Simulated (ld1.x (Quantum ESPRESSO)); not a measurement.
# helium: RRKJ pseudisation with PBE, fully relativistic reference atom.

ld1.x (Quantum ESPRESSO) 7.5 input, shortened:

```
&input
   title='He', zed=2., rel=2, dft='PBE', iswitch=3,
   config='1s0.5 2p-2', rel_dist='average'
 /
 &inputp
   pseudotype=2, tm=.false., rho0=0.02, lloc=1,
   nlcc=.false.
 /
2
1S  1  0   0.50   0.00  0.65  0.65  0.0
2P  2  1  -2.00   0.05  0.50  0.50  0.0
 &test
   configts(1)='1s0.5'
 /
```

Open shells are filled in proportion to 2j + 1 (rel_dist='average').

**Question.** Estimate the cutoffs (Ry, on a coarse ladder) from which the occupation-weighted sum of valence levels, in a spherical-Bessel basis at the reference potential, stays within 10 and 1 mRy of its value at 400 Ry.

**Answer.** over 300 Ry and over 300 Ry.

**Question.** What does a ghost test show?

**Answer.** No extra level below or beside the all-electron valence levels (s, p1/2, p3/2, d, f tested).

**Question.** Tests: 1s2; 1s1; 1s1.5. Which has the largest error in its energy relative to the reference configuration, and how large is it?

**Answer.** 1s2, with +160 meV (all-electron minus pseudo) on -49.82 eV.

Time and hardware: the run behind this took 1.4 s on one thread (processor not recorded).
